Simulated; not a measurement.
All numbers were calculated with an electronic-structure code.

A structure relaxed at PBE0-D4/def2-TZVP, charge 0, multiplicity 1:

Cartesian coordinates in Å:
```
C -0.711 -1.020 -0.661
N -0.517 -0.002 0.350
Si 0.819 1.032 0.463
F 2.151 0.349 1.046
H -0.434 -2.023 -0.316
H -0.092 -0.790 -1.532
H -1.751 -1.048 -1.000
H -1.118 -0.103 1.153
H 1.181 1.482 -0.901
H 0.473 2.124 1.399
```

Question: Give its formula and SMILES.

Answer: CH6FNSi, `CN[SiH2]F`.

Question: Summarise the bond lengths by kind.

Answer: 1 × C–N 1.448 Å; 3 × C–H 1.093 to 1.096 Å; 1 × N–Si 1.693 Å; 1 × H–N 1.007 Å; 1 × F–Si 1.606 Å; 2 × H–Si 1.480 to 1.481 Å.

Wall time of a run on this molecule (10 atoms): PBE0-D4/def2-TZVP relaxation, 51 s. It ran on 2 threads of AMD EPYC 7R13. The host was shared with other jobs. The program was a development build.
